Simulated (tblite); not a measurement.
C₄H₄BrNO₂.
SMILES with atom numbers: `[CH2:1]=[N:2]/[C:3](=[CH:4]/[Br:5])[C:6](=[O:7])[OH:8]` (hydrogens: H9, H10 on C1; H11 on C4; H12 on O8)

Computed with GFN2-xTB (tblite), gas phase: L-BFGS steps from a force-field or distance-geometry start until the largest atomic force falls under 0.01 eV/Å.

Step 13: E = -699.0343 eV
```
atom  x, y, z in Å  |  force x, y, z in eV/Å
C1      2.1030   -0.3561    0.4275   -0.030   0.027  -0.039
N2      1.3727    0.2752   -0.3788    0.003  -0.091   0.047
C3     -0.0051    0.3550   -0.2956    0.029   0.100   0.038
C4     -0.5427    1.5549   -0.5833    0.030   0.016   0.004
Br5    -2.3376    2.0458   -0.5531    0.059   0.022  -0.046
C6     -0.7676   -0.8819    0.0236    0.082   0.045   0.033
O7     -0.2463   -1.9495    0.2308   -0.108   0.031   0.000
O8     -2.0838   -0.6785    0.0737    0.075  -0.143   0.012
H9      1.7638   -0.8665    1.3305    0.008   0.042  -0.058
H10     3.1636   -0.3673    0.2152   -0.026  -0.059   0.008
H11     0.1315    2.3668   -0.8063   -0.048   0.107  -0.011
H12    -2.5504   -1.4986    0.2897   -0.074  -0.097   0.010
```

Step 14: E = -699.0366 eV
```
atom  x, y, z in Å  |  force x, y, z in eV/Å
C1      2.1001   -0.3546    0.4263    0.051  -0.048   0.025
N2      1.3678    0.2761   -0.3758    0.026  -0.042  -0.040
C3     -0.0080    0.3579   -0.2909    0.043   0.090   0.023
C4     -0.5399    1.5578   -0.5838    0.003   0.068   0.000
Br5    -2.3321    2.0472   -0.5570   -0.007   0.041  -0.043
C6     -0.7688   -0.8792    0.0253    0.026   0.061   0.026
O7     -0.2441   -1.9446    0.2301   -0.064  -0.052   0.021
O8     -2.0865   -0.6843    0.0741    0.060  -0.125   0.017
H9      1.7650   -0.8641    1.3295   -0.017   0.021  -0.008
H10     3.1600   -0.3739    0.2122   -0.019  -0.034  -0.012
H11     0.1351    2.3694   -0.8064   -0.044   0.092  -0.010
H12    -2.5473   -1.5084    0.2903   -0.059  -0.071   0.000
```

Problem. Estimate the geometry and energy of step 15. (The exact step hangs on the optimiser's Hessian estimate; all steps are aligned on step 14, rigid shifts and turns removed.)

Solution. E = -699.0384 eV, largest force 0.132 eV/Å
```
atom  x, y, z in Å  |  force x, y, z in eV/Å
C1      2.0982   -0.3543    0.4257    0.085  -0.087   0.052
N2      1.3647    0.2757   -0.3741    0.044   0.007  -0.091
C3     -0.0095    0.3615   -0.2868    0.041   0.054   0.013
C4     -0.5379    1.5611   -0.5842   -0.008   0.090   0.002
Br5    -2.3282    2.0501   -0.5609   -0.057   0.044  -0.038
C6     -0.7687   -0.8769    0.0273   -0.024   0.038   0.022
O7     -0.2436   -1.9419    0.2300   -0.001  -0.085   0.031
O8     -2.0872   -0.6906    0.0747    0.010  -0.073   0.018
H9      1.7655   -0.8622    1.3289   -0.035   0.002   0.039
H10     3.1569   -0.3793    0.2094    0.005  -0.024  -0.028
H11     0.1366    2.3733   -0.8067   -0.033   0.079  -0.010
H12    -2.5456   -1.5171    0.2907   -0.026  -0.045  -0.011
```

The energy changes by -0.0018 eV. The first-order estimate −F·Δx gives -0.0025 eV and the mean of the old and new forces, exact on a quadratic surface, -0.0018 eV. The step makes an angle of 60° with the force vector and moves no atom by more than 0.009 Å.

The cost below is that of the whole relaxation. Hardware: one thread, Intel Xeon at 2.70 GHz (x86_64) (shared host). Cost: 0.58 s of wall time.
